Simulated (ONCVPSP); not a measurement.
## Cutoff test, lutetium (Lu), ONCV

ONCVPSP 4.0.1 input, shortened (lines: element, Z, core and valence counts, functional; n l f; lmax; l rc ep ncon nbas qcut; lloc lpopt rc5 dvloc0; l nproj debl; icmod fcfact rcfact), LDA (Perdew-Wang 92), fully relativistic:

```
  Lu 71.00    9    5  -001012      upf
    1    0    2.00
    2    0    2.00
    2    1    6.00
    3    0    2.00
    3    1    6.00
    3    2   10.00
    4    0    2.00
    4    1    6.00
    4    2   10.00
    4    3   14.00
    5    0    2.00
    5    1    6.00
    5    2    1.00
    6    0    2.00
    3
    0    2.10    0.00    4    7    5.70
    1    1.40    0.00    4    7    5.60
    2    3.30    0.00    3    7    5.40
    3    1.05    0.00    3    7   13.90
    4    5    0.85    2.00
    0    2    2.10
    1    1    1.60
    2    2    0.40
    3    3    3.20
    2    0.40    1.10
```

Open shells are filled in proportion to 2j + 1.

Task: For each optimised wave give the share of its norm inside rc, the residual kinetic energy above qcut (Ha) and the cutoffs (Ha) for errors of 10, 1, 0.1 and 0.01 mHa per electron.

Result:

```
               wave  norm inside rc  residual KE  10 mHa  1 mHa  0.1 mHa     0.01 mHa
                 5s           0.977      3.3e-06     4.1   10.4     13.1         15.2
                 6s           0.088      1.1e-05     3.4   10.2     13.5         17.0
           5p j=3/2           0.529      8.0e-03    14.7   59.0     74.4         99.2
           5p j=1/2           0.625      7.9e-03    14.1   61.3     75.9        103.7
           5d j=5/2           0.677      3.0e-09     5.9    8.0      9.7         11.1
d projector 2 j=5/2           0.241      9.3e-09     6.2    8.3     10.2         11.5
           5d j=3/2           0.718      3.9e-09     6.2    8.2      9.9         11.2
d projector 2 j=3/2           0.234      1.2e-08     6.3    8.4     10.2         11.6
           4f j=7/2           0.830      5.9e-04    83.4   93.9    226.2  not reached
f projector 2 j=7/2           0.046      4.8e-04    79.5   92.6    164.4        269.7
f projector 3 j=7/2           0.058      2.0e-03    87.3  101.8    185.6        361.2
           4f j=5/2           0.841      6.1e-04    83.7   94.2    228.8  not reached
f projector 2 j=5/2           0.046      5.1e-04    79.7   92.8    167.5        273.9
f projector 3 j=5/2           0.059      2.1e-03    87.5  102.1    187.4        387.6
```

The occupied waves need 94 Ha and 229 Ha for 1 and 0.1 mHa. Note: ghosts flagged at negative energy: s at -163.0 eV, p3/2 at -28.3 eV, p1/2 at -1.06 eV; GHOST(+) flagged for d5/2 at 130.8 eV, d3/2 at 144.1 eV. A true bound ghost makes a file unfit for plane-wave use. 4 of 4 tests not solved or not reliable.

The ONCVPSP run behind this took 12 s of wall time on one thread (processor not recorded).
